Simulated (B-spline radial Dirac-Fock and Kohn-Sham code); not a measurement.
## Electron momentum distribution of At³⁸⁺: Compton profiles

System: astatine as At³⁸⁺, configuration 1s2 2s2 2p6 3s2 3p6 3d10 4s2 4p6 4d10 4f1.

Method: the impulse approximation on Dirac-Fock densities. Computed with an atomic code on a B-spline grid. pz is in atomic units of momentum; subshell profiles are per electron, for a selection of subshells; open shells are spread over both j values by their weights.

```
 pz   J total   J 2p1/2   J 4p3/2   J 4f5/2   J 4f7/2
  0     2.165    0.0145    0.0802    0.0449    0.0452
0.5     2.160    0.0145    0.0802    0.0449    0.0452
0.6     2.157    0.0145    0.0802    0.0449    0.0452
0.8     2.151    0.0145    0.0801    0.0449    0.0452
  1     2.143    0.0145    0.0800    0.0449    0.0452
1.2     2.133    0.0145    0.0799    0.0449    0.0452
1.4     2.122    0.0145    0.0796    0.0449    0.0452
1.6     2.108    0.0145    0.0792    0.0449    0.0452
1.8     2.093    0.0145    0.0786    0.0449    0.0452
  2     2.076    0.0145    0.0779    0.0449    0.0452
2.5     2.024    0.0145    0.0751    0.0448    0.0452
  3     1.960    0.0145    0.0708    0.0448    0.0452
  4     1.797    0.0145    0.0582    0.0446    0.0449
  5     1.599    0.0145    0.0425    0.0437    0.0440
  7     1.186    0.0144    0.0171    0.0386    0.0387
 10    0.7496    0.0142   0.00715    0.0245    0.0243
 15    0.4279    0.0132   0.00501   0.00712   0.00692
 20    0.2616    0.0116   0.00140   0.00173   0.00165
 30    0.1065   0.00756  0.000482  0.000118  0.000108
 40   0.05030   0.00425  0.000351  1.17e-05  1.03e-05
 60   0.01620   0.00120  8.18e-05    < 1e-6    < 1e-6
100  0.003601  0.000135  5.02e-06    < 1e-6    < 1e-6
```

J(0) = 2.165. The 4d5/2 subshell gives the largest part, 17 %.

Mean momentum ⟨p⟩ by subshell (a.u.): 1s1/2 96.3, 2s1/2 34.3, 2p1/2 44.8, 2p3/2 37.7, 3s1/2 17.3, 3p1/2 20.6, 3p3/2 18.5, 3d3/2 22.2, 3d5/2 21.5, 4s1/2 9.98, 4p1/2 11.2, 4p3/2 10.4, 4d3/2 11.8, 4d5/2 11.5, 4f5/2 12.8, 4f7/2 12.7.
